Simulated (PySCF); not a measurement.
C2H4BFO2, SMILES O[C@@H]1COB1F.

The structure is a stationary point at PBE0-D3(BJ)/def2-SVP. The structure was generated by enumeration; whether it is a known compound was not checked. One conformer was computed; it need not be the lowest.

Two levels are set side by side: PBE/def2-TZVP (PySCF) and PBE0/def2-TZVP (PySCF). Same geometry, gas phase. Differences are taken from unrounded values.

| quantity | PBE0 |
|---|---|
| orbital gap (eV) | 7.69 |
| highest occupied level (eV) | -7.96 |
| lowest empty level (eV) | -0.27 |
| dipole moment (D) | 1.16 |
| mean polarisability (bohr³) | 41.1 |

### Question
What does PBE give, and how far is it from PBE0? (The exact figures need the calculation; the answer reports its results.)

### Answer

```
quantity                       PBE  PBE minus PBE0
---------------------------  -----  --------------
orbital gap (eV)              5.14           -2.55
highest occupied level (eV)  -6.38            1.58
lowest empty level (eV)      -1.24           -0.96
dipole moment (D)             1.10           -0.06
mean polarisability (bohr³)   43.2             2.0
```

Without exact exchange PBE keeps part of each electron's self-repulsion, which lifts occupied levels and narrows the gap. PBE's more diffuse valence density responds more strongly to a field. Differences between two approximate levels are no errors against the true value.

Rough cost on one machine, each run with all the roots and properties that it gave: PBE0 against PBE within a factor of 2.
